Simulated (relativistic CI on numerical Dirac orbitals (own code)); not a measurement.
# Electric-dipole transitions in Cf XXV

These numbers are calculated, not measured: Dirac-Coulomb-Breit CI, KLI orbitals optimised for each configuration, QED by a radiative potential, unscaled Slater integrals (own radial code, finite nucleus).

Configuration list (outside the closed core [Kr] 4d10 4f14): 5s2 5p6 5d6, 5s2 5p6 5d5 5f, 5s2 5p5 5d7, 5s2 5p6 5d5 6s, 5s2 5p6 5d5 5g, 5s 5p6 5d7, 5s2 5p5 5d6 5f, 5s2 5p6 5d5 6p, 5s2 5p6 5d4 5f 6s, 5s2 5p6 5d4 6s 6p, 5s2 5p5 5d6 5g, 5s 5p6 5d6 5f, 5s2 5p6 5d5 7s, 5s2 5p6 5d5 8s, 5s2 5p6 5d4 6s2, 5s2 5p6 5d3 5f 6s2, 5s2 5p6 5d3 5g 6s2, 5s2 5p5 5d4 5f 6s2, 5p6 5d8, 5p5 5d9, 5p5 5d8 5f. Double excitations out of closed p, d and f shells are left out; levels of such configurations are missing from the list, as are those of other unlisted configurations, and high levels can miss mixing partners. These lack a partner that the ground configuration has and come out too high: 5s2 5p5 5d6 5g.

| λ vac (nm) | Lower | Upper | A (s⁻¹) | gf | Branching (%) |
| --- | --- | --- | --- | --- | --- |
| 6.6029 | 5s2 5p6 5d6 3F_4 [1] | 5s2 5p6 5d5 5f 3D°_3 [392] | 1.42e+11 | 6.50e-01 | 5.5 |
| 6.6091 | 5s2 5p6 5d6 3F_4 [1] | 5s2 5p6 5d5 5f 1F°_3 [391] | 1.59e+11 | 7.28e-01 | 11.3 |
| 6.6253 | 5s2 5p6 5d6 3F_4 [1] | 5s2 5p6 5d5 5f 3H°_4 [386] | 1.12e+11 | 6.65e-01 | 49.4 |
| 6.6583 | 5s2 5p6 5d6 3P_2 [2] | 5s2 5p6 5d5 5f 3D°_2 [399] | 5.61e+11 | 1.87e+00 | 63.2 |
| 6.6594 | 5s2 5p6 5d6 3F_4 [1] | 5s2 5p6 5d5 5f 3G°_5 [374] | 1.35e+12 | 9.86e+00 | 90.2 |
| 6.6599 | 5s2 5p6 5d6 3F_4 [1] | 5s2 5p6 5d5 5f 3F°_4 [373] | 1.54e+12 | 9.19e+00 | 96.2 |
| 6.6601 | 5s2 5p6 5d6 3P_2 [2] | 5s2 5p6 5d5 5f 3P°_2 [396] | 5.57e+11 | 1.85e+00 | 77.5 |
| 6.6685 | 5s2 5p6 5d6 3F_4 [1] | 5s2 5p6 5d5 5f 3F°_4 [370] | 2.04e+12 | 1.22e+01 | 95.8 |
| 6.6696 | 5s2 5p6 5d6 3P_2 [2] | 5s2 5p6 5d5 5f 3F°_2 [394] | 7.63e+11 | 2.55e+00 | 70.7 |
| 6.6751 | 5s2 5p6 5d6 3P_2 [2] | 5s2 5p6 5d5 5f 3D°_3 [392] | 2.41e+12 | 1.13e+01 | 93.4 |
| 6.6815 | 5s2 5p6 5d6 3P_2 [2] | 5s2 5p6 5d5 5f 1F°_3 [391] | 1.18e+12 | 5.53e+00 | 84.3 |
| 6.6824 | 5s2 5p6 5d6 3P_2 [2] | 5s2 5p6 5d5 5f 3D°_1 [390] | 3.32e+12 | 6.66e+00 | 94.4 |
| 6.6829 | 5s2 5p6 5d6 3F_4 [1] | 5s2 5p6 5d5 5f 5F°_5 [366] | 2.59e+12 | 1.90e+01 | 97.0 |
| 6.6919 | 5s2 5p6 5d6 3P_2 [2] | 5s2 5p6 5d5 5f 3F°_3 [388] | 1.87e+11 | 8.80e-01 | 52.5 |
| 6.6981 | 5s2 5p6 5d6 3F_4 [1] | 5s2 5p6 5d5 5f 3H°_4 [360] | 2.33e+11 | 1.41e+00 | 94.6 |
| 6.7053 | 5s2 5p6 5d6 3F_4 [1] | 5s2 5p6 5d5 5f 3G°_4 [358] | 7.85e+10 | 4.76e-01 | 66.9 |
| 6.7280 | 5s2 5p6 5d6 3F_4 [1] | 5s2 5p6 5d5 5f 3D°_3 [347] | 3.24e+12 | 1.54e+01 | 96.7 |
| 6.7327 | 5s2 5p6 5d6 3P_2 [2] | 5s2 5p6 5d5 5f 3P°_2 [375] | 1.06e+12 | 3.60e+00 | 85.1 |
| 6.7378 | 5s2 5p6 5d6 3P_2 [2] | 5s2 5p6 5d5 5f 3F°_3 [371] | 8.38e+10 | 3.99e-01 | 25.7 |
| 6.7528 | 5s2 5p6 5d6 3P_2 [2] | 5s2 5p6 5d5 5f 3P°_2 [367] | 2.49e+11 | 8.50e-01 | 53.5 |
| 6.7849 | 5s2 5p6 5d6 3P_2 [2] | 5s2 5p6 5d5 5f 3F°_2 [354] | 2.73e+11 | 9.43e-01 | 53.1 |
| 6.7989 | 5s2 5p6 5d6 3F_4 [1] | 5s2 5p6 5d5 6p 3D°_3 [325] | 9.74e+10 | 4.73e-01 | 76.9 |
| 6.8030 | 5s2 5p6 5d6 3P_2 [2] | 5s2 5p6 5d5 5f 3D°_3 [347] | 1.04e+11 | 5.05e-01 | 3.1 |
| 6.8173 | 5s2 5p6 5d6 3F_4 [1] | 5s2 5p6 5d5 5f 3G°_5 [321] | 9.67e+10 | 7.41e-01 | 10.2 |
| 6.8176 | 5s2 5p6 5d6 3P_2 [2] | 5s2 5p6 5d5 5f 3P°_1 [344] | 1.75e+11 | 3.66e-01 | 24.1 |
| 6.8415 | 5s2 5p6 5d6 3F_4 [1] | 5s2 5p6 5d5 5f 3H°_4 [314] | 8.86e+10 | 5.60e-01 | 21.1 |
| 6.8586 | 5s2 5p6 5d6 3F_4 [1] | 5s2 5p6 5d5 5f 3G°_4 [306] | 8.54e+10 | 5.42e-01 | 15.7 |
| 7.2406 | 5s2 5p6 5d6 5D_3 [4] | 5s2 5p6 5d5 5f 3F°_2 [351] | 1.24e+11 | 4.86e-01 | 17.8 |
| 7.3309 | 5s2 5p6 5d6 5D_1 [6] | 5s2 5p6 5d5 5f 3P°_1 [344] | 2.22e+11 | 5.37e-01 | 30.5 |
| 7.3803 | 5s2 5p6 5d6 5D_4 [5] | 5s2 5p6 5d5 5f 3G°_5 [321] | 9.39e+10 | 8.44e-01 | 9.9 |
| 7.3857 | 5s2 5p6 5d6 5D_3 [4] | 5s2 5p6 5d5 5f 3H°_4 [314] | 1.31e+11 | 9.62e-01 | 31.1 |
| 7.4057 | 5s2 5p6 5d6 5D_3 [4] | 5s2 5p6 5d5 5f 3G°_4 [306] | 1.81e+11 | 1.34e+00 | 33.3 |
| 7.4087 | 5s2 5p6 5d6 5D_4 [5] | 5s2 5p6 5d5 5f 3H°_4 [314] | 1.29e+11 | 9.57e-01 | 30.7 |
| 7.4288 | 5s2 5p6 5d6 5D_4 [5] | 5s2 5p6 5d5 5f 3G°_4 [306] | 1.66e+11 | 1.24e+00 | 30.6 |
| 7.4407 | 5s2 5p6 5d6 3H_6 [8] | 5s2 5p6 5d5 5f 3H°_5 [329] | 6.75e+10 | 6.16e-01 | 52.2 |
| 7.4521 | 5s2 5p6 5d6 3D_3 [10] | 5s2 5p6 5d5 5f 3F°_2 [351] | 2.97e+11 | 1.24e+00 | 42.8 |
| 7.4746 | 5s2 5p6 5d6 3G_5 [7] | 5s2 5p6 5d5 5f 3G°_5 [321] | 2.66e+11 | 2.45e+00 | 28.2 |
| 7.4787 | 5s2 5p6 5d6 3H_6 [8] | 5s2 5p6 5d5 5f 3G°_5 [321] | 4.76e+11 | 4.39e+00 | 50.4 |
| 7.5243 | 5s2 5p6 5d6 3G_5 [7] | 5s2 5p6 5d5 5f 3G°_4 [306] | 8.90e+10 | 6.80e-01 | 16.4 |
| 8.0062 | 5s2 5p6 5d6 5D_3 [4] | 5s2 5p6 5d5 5f 3F°_4 [181] | 6.62e+10 | 5.73e-01 | 60.5 |
| 8.1175 | 5s2 5p6 5d6 5D_4 [5] | 5s2 5p6 5d5 5f 5G°_5 [164] | 4.84e+10 | 5.25e-01 | 46.2 |
| 8.1521 | 5s2 5p6 5d6 3H_6 [8] | 5s2 5p6 5d5 5f 3L°_7 [179] | 8.81e+10 | 1.32e+00 | 100.0 |
| 8.1846 | 5s2 5p6 5d6 3F_4 [1] | 5s2 5p6 5d5 5f 3G°_5 [68] | 6.30e+10 | 6.96e-01 | 93.0 |
| 8.2905 | 5s2 5p6 5d6 3P_2 [2] | 5s2 5p6 5d5 5f 3G°_3 [69] | 5.57e+10 | 4.02e-01 | 89.8 |
| 8.3774 | 5s2 5p6 5d6 3F_4 [1] | 5s2 5p6 5d5 5f 5F°_4 [56] | 4.09e+10 | 3.88e-01 | 95.2 |

Terms are leading LS components. Brackets give the number of a level in order of energy, since labels repeat. The list gives strong lines, with weight on those to low levels, without lines whose two gauges differ by over a factor of 2.5, among the lowest 400 of 10539 levels, so that lines to higher ones, which can be the strongest, are missing. Levels whose partners in the same complex of configurations lie outside the list can be far off, and so can their lines. Rates are taken at the computed energies, electric ones in the length gauge.

At this charge energies of transitions that change n are usually good to better than 1 %, and those within a shell (Δn = 0) to a few per cent. Terms inside the open d or f shell come out 10 to 20 % too wide with unscaled integrals.

LS names give the leading component of a level, which can be under half, so a name can repeat, a term be missing and a line seem to break the LS rules.

Cost: the run behind this took 14 s of wall time on one thread of Intel Xeon 6975P-C (Granite Rapids). The host was shared with other jobs, which can slow a run.
